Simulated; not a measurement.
```yaml
crystal:
  periodic: [false, false, false]
  atoms:
    - {symbol: C, position_ang: [-1.537720, -1.388376, 1.704198]}
    - {symbol: C, position_ang: [-1.725928, -0.995347, 3.158687]}
    - {symbol: C, position_ang: [-2.436628, 0.352828, 3.030561]}
    - {symbol: C, position_ang: [-1.701831, 0.991814, 1.864277]}
    - {symbol: C, position_ang: [1.743098, 1.381477, -1.485894]}
    - {symbol: C, position_ang: [3.187932, 0.958723, -1.683569]}
    - {symbol: C, position_ang: [3.028631, -0.359255, -2.442941]}
    - {symbol: C, position_ang: [1.843669, -0.994549, -1.735296]}
    - {symbol: F, position_ang: [-1.116982, 0.143970, -3.219446]}
    - {symbol: F, position_ang: [-3.217833, -0.049459, -1.130003]}
    - {symbol: F, position_ang: [-0.953465, 1.888236, -0.764456]}
    - {symbol: F, position_ang: [-0.801720, -1.848775, -0.997561]}
    - {symbol: Hf, position_ang: [-1.288925, 0.028707, -1.293168]}
    - {symbol: O, position_ang: [-1.316118, -0.126160, 1.014734]}
    - {symbol: O, position_ang: [1.021783, 0.130005, -1.310564]}
    - {symbol: H, position_ang: [-0.676439, -2.036373, 1.499566]}
    - {symbol: H, position_ang: [-2.440795, -1.858440, 1.280174]}
    - {symbol: H, position_ang: [-2.302080, -1.745022, 3.721201]}
    - {symbol: H, position_ang: [-0.748570, -0.871480, 3.655373]}
    - {symbol: H, position_ang: [-3.498506, 0.201853, 2.775396]}
    - {symbol: H, position_ang: [-2.387206, 0.966999, 3.941817]}
    - {symbol: H, position_ang: [-2.304607, 1.685671, 1.264761]}
    - {symbol: H, position_ang: [-0.779704, 1.508278, 2.178565]}
    - {symbol: H, position_ang: [1.551641, 2.003868, -0.602945]}
    - {symbol: H, position_ang: [1.334355, 1.893678, -2.372920]}
    - {symbol: H, position_ang: [3.771539, 1.714120, -2.230515]}
    - {symbol: H, position_ang: [3.677339, 0.787071, -0.709774]}
    - {symbol: H, position_ang: [2.781572, -0.163646, -3.499418]}
    - {symbol: H, position_ang: [3.923856, -0.997742, -2.413069]}
    - {symbol: H, position_ang: [1.228879, -1.649658, -2.365524]}
    - {symbol: H, position_ang: [2.140761, -1.553034, -0.832244]}
basis:
  gaussian: {orbitals: def2-SVPD, fitting: {mean_field: def2-universal-jkfit}}
magnetization: {spin_polarized: true, initial_magnetization: 2}
hamiltonian: {xc: {name: r2SCAN50}}
scf: {omitted_lower_state_checks: [starts]}
```

```sh
$ dft run in.yaml --threads 2 --pin off --events-out ev --progress --plain --max-ram 22528MiB --backend cuda --devices 0, --max-vram 18GiB
```

It prints (some lines left out):

```
Functional definition: r2SCAN50
1577 factors; integrals over basis functions are off by at most 2.2e-1 eV
mean field evaluation 1: about -24778.9622 eV, gradient 5.7e1 eV
mean field evaluation 2: about -24776.4808 eV, gradient 7.0e1 eV
mean field evaluation 4: about -24792.2619 eV, gradient 3.6e0 eV
mean field evaluation 8: about -24792.4460 eV, gradient 3.9e-1 eV
mean field evaluation 16: about -24792.4632 eV, gradient 4.9e-1 eV
mean field -24792.82697865 eV, -911.1195862835 hartree, gradient 2.5e-5 eV, S^2 2.009917; 0 other end points of the search recorded, 0 dependent functions left out
reference -24792.82700288 eV, -911.1195871743 hartree; 65, 63 occupied and 396, 398 virtual orbitals, 1577 factors
Total energy: -24792.82700288 eV, -911.1195871743 hartree
Checks for a lower state left out: starts
```

Run time 13 s (2 threads of AMD EPYC 7R13 on a shared host and a share (18 GiB) of an NVIDIA H100 80GB HBM3), peak host memory 1.2 GiB.

In the def2 sets Hf takes a core potential; there is no spin–orbit coupling.
